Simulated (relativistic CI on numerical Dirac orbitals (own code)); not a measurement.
Calculated at this level of theory: Dirac-Coulomb-Breit CI, orbitals from a KLI potential per configuration, a model potential for QED, unscaled Slater integrals (own radial code, finite nucleus).

The strongest absorption lines from the ground level of an ion, among the configurations computed and to levels below about 3200 eV (vacuum wavelength in Å, gf): 6.3808 (0.002), 6.5031 (0.0004), 9.4601 (0.83), 9.4754 (1.5), 9.6217 (0.022), 9.7563 (0.61), 10.054 (0.21), 10.136 (0.0021).

Which ion is it?
A. Ds⁸⁷⁺
B. Og⁹³⁺
C. No⁷⁹⁺
D. Og⁹⁵⁺

D. Og⁹⁵⁺ has 23 electrons and the ground level 3s2.3p6.3d5 2D_5/2; the strongest line goes to 3s2.3p5.3d6 2D°_5/2. The pattern of lines fixes the number of electrons, and along that sequence the line energies rise steadily with the charge (about as its square where n changes within one kind of shell, about linearly where n is kept but much faster in heavy ions where fine structure, which grows about as Z⁴, sets the gap, and irregularly where shells cross), which fixes Z. Configurations outside the model, such as inner-shell arrays, can give stronger lines. At this charge energies of transitions that change n are usually good to better than 1 %, and those within a shell (Δn = 0) to a few per cent.

LS names give the leading component of a level, which can be under half, so a name can repeat, a term be missing and a line seem to break the LS rules.

The calculation behind this took 1.4 s (wall time) on one thread (processor not recorded).
